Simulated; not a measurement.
`[CH3][AlH][SnH2][SiH3]`, relaxed with RKS PBE0-D4/def2-TZVP from a PBE-D4/def2-SVP geometry. The force threshold is 0.005 eV/Å; the program also tests the step.

The species carries charge 0 and has multiplicity 1. Sn: def2 effective core potential.

Start:

```xyz
13

C     1.980    1.301    0.550
Al    1.599    0.189   -1.027
Sn   -0.761   -1.059   -1.180
Si   -2.159   -0.522    0.935
H     2.218    2.344    0.246
H     1.144    1.337    1.276
H     2.881    0.924    1.082
H     2.703    0.039   -2.185
H    -0.620   -2.786   -1.295
H    -1.705   -0.589   -2.559
H    -1.405   -0.965    2.163
H    -3.514   -1.181    0.954
H    -2.361    0.968    1.039
```

Q: By how much does the energy fall, and how many steps does the optimiser take? (An estimate is asked.)

A: Computed: 0.04 eV, in 9 steps, 1 of them rejected.

Q: Which bonds change most? (Best estimate.)

A: The calculation gave: Sn3–Si4 from 2.591 to 2.567 Å; Sn3–H9 from 1.737 to 1.716 Å; Sn3–H10 from 1.736 to 1.716 Å; Si4–H11 from 1.508 to 1.489 Å.

Q: Give the relaxed structure. (An estimate is asked.)

A: the program gave:
```xyz
13

C     2.065    1.330    0.526
Al    1.595    0.203   -0.996
Sn   -0.766   -1.024   -1.114
Si   -2.239   -0.563    0.937
H     2.310    2.342    0.187
H     1.276    1.404    1.276
H     2.966    0.944    1.018
H     2.639    0.012   -2.182
H    -0.597   -2.726   -1.247
H    -1.660   -0.553   -2.500
H    -1.547   -1.015    2.175
H    -3.554   -1.255    0.857
H    -2.489    0.900    1.064
```

Wall time of a run on this molecule (13 atoms): PBE0-D4/def2-TZVP relaxation, 47 s. It ran on 4 threads of Arm Neoverse V1. The host was shared, so the time is rough. The program was a development build.
